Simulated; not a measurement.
Saddle point of CH3BF2, singlet (CH₃BF₂ ([CH3][B]([F])[F]) → CH₂BF ([CH2][B][F]) + HF; bonds formed: F2–H4; bonds broken: B1–F2, C3–H4), PBE0-D4/def2-TZVP structure:

B1  (0.154, -0.186, 0.714)
F2  (1.322, -0.939, -0.386)
C3  (-0.712, 0.399, -0.245)
H4  (0.884, -0.132, -0.819)
F5  (0.667, -0.285, 1.896)
H6  (-0.982, -0.106, -1.167)
H7  (-1.332, 1.251, 0.006)
(Å)

Energies are electronic, without zero-point energy. Barriers and step energies count from the start structure reached by relaxing down the imaginary mode; all methods use the PBE0-D4 structures, on which another method's saddle can fall below an end. Program: an electronic-structure code. Basis: def2-TZVPP, with def2-QZVPP for the basis limit. Cores are frozen in the correlated methods. B3LYP uses VWN-RPA correlation. Extrapolation: Hartree–Fock as exp(−7.88 √X), correlation as X^−2.97.

```
      method  barrier (kcal/mol)  step energy (kcal/mol)
       SPW92               85.79                   87.32
      PBE-D4               88.10                   83.41
     BLYP-D4               89.55                   81.69
   r2SCAN-D4               93.25                   88.31
      B97M-V                   ?                   88.59
     PBE0-D4               94.11                   87.80
    B3LYP-D4                   ?                   85.78
  r2SCAN0-D4                   ?                   90.76
    BHLYP-D4              101.09                   91.02
CAM-B3LYP-D4               96.47                   88.96
     wB97X-V               97.05                   89.96
     wB97M-V               94.22                   87.75
      B2PLYP               95.91                   87.46
    PBE-QIDH               97.98                   90.91
  RPA on PBE               95.49                   87.84
          HF              110.37                   94.37
         MP2               96.15                   88.61
        CCSD               99.42                   89.90
     CCSD(T)               96.80                   88.74
```

Task: Fill in the withheld barriers. (Judge from chemistry; the value comes from the calculation.)

Result: By the calculation: B3LYP-D4 94.37; B97M-V 96.19; r2SCAN0-D4 97.01 kcal/mol. Each is the energy of the saddle less that of the start structure, by the same method.

For comparison, the barrier by CCSD(T) at an estimated basis limit (MP2 extrapolated from triple and quadruple zeta, plus CCSD(T) − MP2 in triple zeta) is 96.38 kcal/mol.

The T1 diagnostic stays at or below 0.014.

Labels in which every atom is bracketed show which atoms are joined, not bond orders.

For scale, one of the runs: CCSD(T)/def2-TZVPP, 166 basis functions, launched by `dft run in.yaml --threads 2 --pin off --events-out ev --progress --plain --max-ram 4352MiB`. The run took 37 s on 2 CPU threads of an Arm Neoverse V1 (shared host), with 1.5 GiB of host memory at its peak.
